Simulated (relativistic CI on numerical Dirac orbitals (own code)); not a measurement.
## Slater and spin-orbit integrals, Rg XLI

These numbers are calculated, not measured: Dirac-Coulomb-Breit CI, separate exchange-only KLI orbitals for each configuration, model QED, unscaled Slater integrals (own radial code, finite nucleus).

Slater integrals F^k, G^k are unscaled and averaged over j, outside the closed core [Kr] 4d10 4f14; ζ comes from projecting the Hamiltonian with its Breit term on Σ l·s of the shell.

- 5s2 5p6 5d3: F^2(5d,5d) = 196040, F^4(5d,5d) = 136030, ζ(5d) = 124010 cm⁻¹; <r>(5d) = 0.5261, <r^2>(5d) = 0.3116 (bohr units).
- 5s2 5p6 5d2 5f: F^2(5d,5d) = 196010, F^4(5d,5d) = 136000, ζ(5d) = 124210, F^2(5d,5f) = 189200, F^4(5d,5f) = 129960, G^1(5d,5f) = 232010, G^3(5d,5f) = 150560, G^5(5d,5f) = 110860, ζ(5f) = 23322 cm⁻¹; <r>(5d) = 0.5261, <r^2>(5d) = 0.3117, <r>(5f) = 0.5478, <r^2>(5f) = 0.3404 (bohr units).
- 5s2 5p5 5d4: ζ(5p) = 1.274e+06, F^2(5d,5d) = 196110, F^4(5d,5d) = 136070, F^2(5p,5d) = 201390, G^1(5p,5d) = 246080, G^3(5p,5d) = 157810, ζ(5d) = 124430 cm⁻¹; <r>(5p) = 0.4854, <r^2>(5p) = 0.2648, <r>(5d) = 0.5258, <r^2>(5d) = 0.3113 (bohr units).

Give the Racah parameters of the d shell in 5s2 5p6 5d3.

B = F²/49 − 5F⁴/441 = 2459 cm⁻¹ and C = 35F⁴/441 = 10796 cm⁻¹.

Averages of the first 10 configurations, taken without configuration mixing, which lowers the lowest level and can move excited configurations by several eV; other configurations of the list can lie among them:

```csv
Configuration,Parity,States,Average energy above the lowest level (eV)
5s2 5p6 5d3,even,120,71.5
5s2 5p6 5d2 5f,odd,630,302.1
5s2 5p5 5d4,odd,1260,343.1
5s2 5p6 5d2 5g,even,810,512.3
5s2 5p6 5d2 6s,even,90,366.3
5s 5p6 5d4,even,420,619.7
5s2 5p6 5d 5f 6s,odd,280,598.1
5s2 5p6 5d2 6p,odd,270,490.5
5s 5p6 5d3 5f,odd,3360,849.0
5s2 5p6 5d 5f 5g,odd,2520,743.3
```

The run behind this took 3.4 s on one thread of Arm Neoverse V1. The host was shared with other jobs.
